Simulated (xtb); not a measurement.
silylarsine (H$_{5}$AsSi), singlet, geometry from GFN2-xTB; GFN2-xTB with ALPB(water) (xtb).

Starting point, a job that works:

Input for xtb:
```
$ xtb mol.xyz --gfn 2 --chrg 0 --uhf 0 --alpb water --json

# file mol.xyz
7

Si    -1.49296222     0.17053097     0.31614310
As     0.75371282    -0.07592101    -0.21903957
H     -2.29367511    -0.77990177    -0.46688108
H     -1.93901103     1.52536083    -0.03432123
H     -1.81909019    -0.04494677     1.73089424
H      0.88634284    -1.32044560     0.60966261
H      1.19438155     0.73789324     0.96294779
```

It converges to -6.64036 Eh.

Edit:
```diff
-$ xtb mol.xyz --gfn 2 --chrg 0 --uhf 0 --alpb water --json
+$ xtb mol.xyz --gfn 2 --chrg 0 --uhf 1 --alpb water --json
```

### Question
Predict the outcome of the edited job.

### Answer
--uhf was given the multiplicity, not the number of unpaired electrons. The program accepts it and gives the same energy as the correct input, -6.64036 Eh, so here the slip does no harm.

Edit:
```diff
-H     -1.93901103     1.52536083    -0.03432123
+H    -1.69368418    0.78020441    0.15843415
```

### Question
What happens when this is run?

### Answer
Atom 4 was placed far too close to atom 1. The run ends without an error, but with the wrong result: -2.97379 Eh against -6.64036 Eh for the correct input (3.67 Eh). Signs: gap 4.71 eV in place of 4.87 eV; gradient norm 18.386 Eh/bohr in place of 0.003 Eh/bohr.

Edit:
```diff
-$ xtb mol.xyz --gfn 2 --chrg 0 --uhf 0 --alpb water --json
+$ xtb mol.xyz --gfn 3 --chrg 0 --uhf 0 --alpb water --json
```

### Question
What happens when this is run?

### Answer
--gfn 3 names no method. The program accepts it and gives the same energy as the correct input, -6.64036 Eh, so here the slip does no harm.

Edit:
```diff
-$ xtb mol.xyz --gfn 2 --chrg 0 --uhf 0 --alpb water --json
+$ xtb mol.xyz --gfn 2 --alpb water --json
+# file .CHRG
+1
+
```

### Question
Predict the outcome of the edited job.

### Answer
A .CHRG file left from another job sets the charge, as no --chrg was typed. The run ends without an error, but with the wrong result: -6.23336 Eh against -6.64036 Eh for the correct input (255.4 kcal/mol). Signs: gap 4.94 eV in place of 4.87 eV; gradient norm 0.054 Eh/bohr in place of 0.003 Eh/bohr.
